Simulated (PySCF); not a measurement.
# A series of derivatives of C=C(C)O[SiH2]CF

Parent skeleton `[CH2:1]=[C:2]([CH3:3])[O:4][SiH2:5][CH2:6][F:7]`; one hydrogen on atom 1 is replaced by X. Hydrogens on one atom are averaged.

How the numbers were obtained: NMR shieldings at PBE0/pcSseg-1/GIAO, GFN2-xTB structure, in PySCF (averaged over atoms made equivalent by symmetry, fast rotation or ring inversion, gas phase, relativity neglected, single conformer).

Shifts are taken against calculated references (same method and geometry level): ¹³C (σref 186.93) and ²⁹Si (σref 349.16) and ¹H (σref 31.72) against TMS; ¹⁷O (σref 336.08) against H2O; ¹⁹F (σref 170.95) vs CFCl3.

Parent (X = H): C1 98.5, C2 160.7, C3 21.7, O4 108.9, Si5 -36.1, C6 76.9, F7 -316.7, H(C1) 4.45, H(C3) 2.02 ppm. Effects are Δδ = δ(X) − δ(H), positive for deshielding.

Question: Order these by the shift of C6, most shielded first.
A. X = C2H5
B. X = CHF2
C. X = OCH3

Answer: B (-0.3 ppm), C (+1.7 ppm), A (+5.4 ppm).

Question: Order these by the shift of F7, most shielded first.
A. X = C2H5
B. X = COCH3
C. X = OCH3
D. X = F
E. X = CH2OH

Answer: C (+0.2 ppm), D (+2.7 ppm), E (+6.0 ppm), B (+13.2 ppm), A (+16.3 ppm).

Question: Order these by the shift of O4, most shielded first.
A. X = isopropenyl
B. X = COCH3
C. X = C2H5
D. X = CH2SiH3
E. X = COOH
F. X = F

Answer: F (-10.4 ppm), D (-5.7 ppm), C (-4.1 ppm), A (+17.1 ppm), E (+35.4 ppm), B (+37.9 ppm).

Unscaled 19F shifts against computed CFCl3 carry errors that often reach 10 to 50 ppm. Experimental scales use liquid or dissolved standards, which lie at an offset from isolated H2O (liquid H2O: subtract about 36 ppm).

Run times: 10 timed runs behind this (PBE0/pcSseg-1 NMR shielding; inputs of 16 to 23 atoms) needed 34 to 62 s of wall time each (median 46 s), on one thread of Arm Neoverse N1 or Arm Neoverse V2. The hosts were shared with other jobs, which can slow a run.
